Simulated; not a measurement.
Species: Cu XXVII. Configuration: [He] 2s1. Calculated with a radial shooting solver on a logarithmic mesh with Libxc functionals: non-relativistic Kohn-Sham, LDA (Slater exchange, VWN5 correlation), spin-unpolarised, spherical densities, point nucleus; without spin polarisation the odd electron is poorly described.

Normalised radial functions P(r) = r R(r), r in bohr:

r,1s,2s
0.004521,1.2215,0.4152
0.005477,1.4396,0.4889
0.006637,1.6868,0.5719
0.008042,1.9624,0.6638
0.009744,2.2635,0.7630
0.01181,2.5838,0.8665
0.01431,2.9126,0.9690
0.01733,3.2337,1.0626
0.021,3.5248,1.1361
0.02545,3.7576,1.1744
0.03083,3.8997,1.1586
0.03706,3.9199,1.0729
0.04491,3.7935,0.8887
0.05441,3.5024,0.5905
0.06593,3.0550,0.1721
0.07989,2.4877,-0.3531
0.0968,1.8643,-0.9434
0.1173,1.2636,-1.5253
0.1421,0.7585,-2.0002
0.1722,0.3931,-2.2654
0.2086,0.1705,-2.2506
0.2528,0.0596,-1.9553
0.3063,0.0161,-1.4657
0.3712,0.0031,-0.9280
0.4497,0.0004,-0.4822
0.5449,0.0000,-0.1982
0.6603,0.0000,-0.0616

1s: eigenvalue -10596.7 eV, 0 radial nodes, <r> = 0.0526 bohr, 90 % of the charge inside 0.0935 bohr. 2s: eigenvalue -2496.9 eV, 1 radial node at r = 0.0705 bohr, <r> = 0.216 bohr, 90 % of the charge inside 0.330 bohr.

The calculation behind this took 0.02 s (wall time) on one thread (processor not recorded).
